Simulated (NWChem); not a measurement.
|  | SMILES | formula | geometry optimised at |
|---|---|---|---|
| A | [CH3][Zn][NH2] | CH5NZn | PBE0/def2-SVP |
| B | [SiH3][Mg][SiH3] | MgSi2H6 | PBE-D3(BJ)/def2-SVP |
| C | [NH2][GeH2][OH] | GeNH5O | PBE0/def2-SVP |
| D | [Be]([NH2])[CH](C)C | C3H9BeN | B3LYP/6-31G* (spherical d) |

**Question.** Rank by dipole moment, lowest first, as NWChem gives it at PBE/6-31G*. Flexible species stand in one conformer each, which need not be the lowest.

**Answer.** B (0.00 D), C (0.52 D), A (0.91 D), D (1.47 D)
